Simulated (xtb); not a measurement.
C₄H₁₂N₂Sb (SMILES C[N](C)[Sb][N](C)C), doublet, at a GFN2-xTB geometry (the spin is typed, not shown lowest). Base run: xtb with GFN1-xTB.

Here is a job for xtb.
```
$ xtb mol.xyz --gfn 1 --chrg 0 --uhf 1 --json

# file mol.xyz
19

Sb     0.23764680    -0.09261147     0.77843802
N     -0.52305611     1.56822298    -0.16899013
C     -0.73621053     1.60312201    -1.58608888
C     -0.18680246     2.84829050     0.38618458
H     -1.57698239     2.26545250    -1.81429636
H      0.14248226     1.97216852    -2.13270682
H     -0.97408735     0.59766838    -1.92268459
H      0.72834947     3.26937282    -0.05140883
H     -1.00165608     3.55544295     0.20457249
H     -0.04366713     2.75342243     1.46142684
N     -0.20021421    -1.32754175    -0.84810534
C     -0.78307819    -2.59928286    -0.49728625
C      0.87981648    -1.50517900    -1.79027345
H     -1.21864367    -3.05064239    -1.39312358
H     -0.05339321    -3.31042188    -0.08556942
H     -1.57529242    -2.44540605     0.23285111
H      1.65872818    -2.18868820    -1.42397002
H      0.48088329    -1.92113436    -2.72027085
H      1.33383221    -0.54052244    -2.01070625
```

Each row names what was changed in the base input (with any setting that the change needs).

```csv
change,ΔE vs base (eV),SCF cycles,dipole (D)
base,0.00,11,1.77
charge = 0; multiplicity = 4,4.55,18,4.01
charge = 0; multiplicity = 6,10.83,14,6.56
charge = -1; multiplicity = 1,-5.28,11,-
charge = 2; multiplicity = 2,30.02,15,-
charge = 1; multiplicity = 1,11.66,12,-
charge = 1; multiplicity = 3,12.93,15,-
```

All states are at the same geometry, so the differences are vertical. In GFN-xTB differences between charges lack an empirical shift and aren't ionisation energies, and spin states lack spin polarisation.
